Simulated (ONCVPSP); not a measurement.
## Transferability test, ONCV potential for francium (Fr)

```
Element                 : Fr (Z = 87)
Generator               : ONCVPSP 4.0.1
Type                    : optimised norm-conserving Vanderbilt (ONCV)
Functional              : LDA (Perdew-Wang 92)
Relativity              : scalar-relativistic
Frozen core             : [Xe] 4f14 5d10
Valence charge          : 9
Reference configuration : 6s2 6p6 7s0.75 7p0.25
Partial waves           : 6s+7s: rc 2.75 bohr, ncon 3, nbas 8, qcut 4.4 1/bohr, 2 projectors; 6p+7p: rc 4.00 bohr, ncon 4, nbas 7, qcut 2.7 1/bohr, 2 projectors; d scattering state at 0.4 Ha: rc 3.50 bohr, ncon 4, nbas 7, qcut 3.1 1/bohr, 2 projectors, debl 2.4 Ha
Local potential         : polynomial inside 2.60 bohr (lpopt 3, dvloc0 -1 Ha)
Core correction         : none
```

In the d channel the program set the typed energies aside and used 0.050, 2.450 Ha.

Energies are relative to the spin-unpolarised reference configuration 6s2 6p6 7s0.75 7p0.25; without spin polarisation the order of configurations can differ from experiment.

```csv
valence configuration,charge,ΔE all-electron (eV),error AE − PS (meV)
6s2 6p6 7s1 7p0,0,-0.420,-0.1
6s2 6p6 7s0 7p0,+1,3.770,-0.3
6s2 6p6 7s0.5 7p0,+0.5,1.206,-0.1
```

(1) What are ΔE and the potential's error for 6s2 6p6 6d0.5 7s0.5 7p0?

Note: no bound ghost flagged; GHOST(+) flagged for s at 81.2 eV.

## Answers

(1) ΔE = 0.581 eV all-electron; the error (AE − PS) is -0.9 meV.

The ONCVPSP run behind this took 5.6 s of wall time on one thread (processor not recorded).
